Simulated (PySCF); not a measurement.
**[Dy(Cp)H2]− at several levels of theory**

Computed with PySCF 2.14.0 (density fitting, no spin-orbit coupling) at the geometry relaxed with PBE0:

```xyz
13
[Dy(Cp)H2]− (singlet in the valence; each metal's 4f electrons, 10 of them, lie in its core potential, out of spins and levels)
Dy    0.0000    0.0004   -0.8694
C     1.1638    0.3106    1.7763
C     0.0630    1.2010    1.7744
C    -1.1251    0.4303    1.7771
C    -0.7585   -0.9353    1.7782
C     0.6563   -1.0093    1.7775
H     2.2187    0.5905    1.7746
H     0.1207    2.2920    1.7957
H    -2.1454    0.8183    1.7779
H    -1.4489   -1.7815    1.7922
H     1.2543   -1.9234    1.7932
H     1.9247    0.0034   -2.0821
H    -1.9235    0.0031   -2.0843
```

```csv
level,basis,state,HOMO (eV),gap (eV),charge on Dy1 (e),population of f-type functions on Dy1 (polarisation alone where 4f lies in the core),dipole about the centre of mass (D),largest force component (eV/Å)
PBE0,"Dy lcecp-0-SVP with ECP56, C def2-SVP, H def2-SVP",singlet,–,–,0.12,0.01,3.84,0.01
revPBE,the same,singlet,–,–,0.01,0.01,3.87,0.48
TPSS,the same,singlet,–,–,0.14,0.01,3.93,0.37
```

In the lcecp rows the 4f levels are missing from HOMO and gap, and the state counts the valence alone.

Charges are Mulliken's, which hang on the basis. The relaxation used the grid (50, 194), these runs (75, 302) or, all-electron (x2c bases, spin-free X2C Hamiltonian), (99, 590).

Task: What does PBE0 with Dy lcecp-0-TZVP with ECP56, C def2-TZVP, H def2-TZVP give here?

Result: state singlet, charge on Dy1 (e) 0.53, population of f-type functions on Dy1 (polarisation alone where 4f lies in the core) 0.01, dipole about the centre of mass (D) 3.67, largest force component (eV/Å) 0.33. Time: 57 s on 4 threads of Intel(R) Xeon(R) Processor @ 2.50GHz (Skylake/Cascade Lake), with other jobs on the host, from free ions and atoms.

A frequency check found unstable modes (1, the lowest at -28 cm⁻¹), so the relaxed geometry is a saddle point, or these are noise. An lcecp potential fixes the number of 4f electrons, so in runs with it no electron can move into or out of that shell; real Dy(II) is rare or takes another configuration.
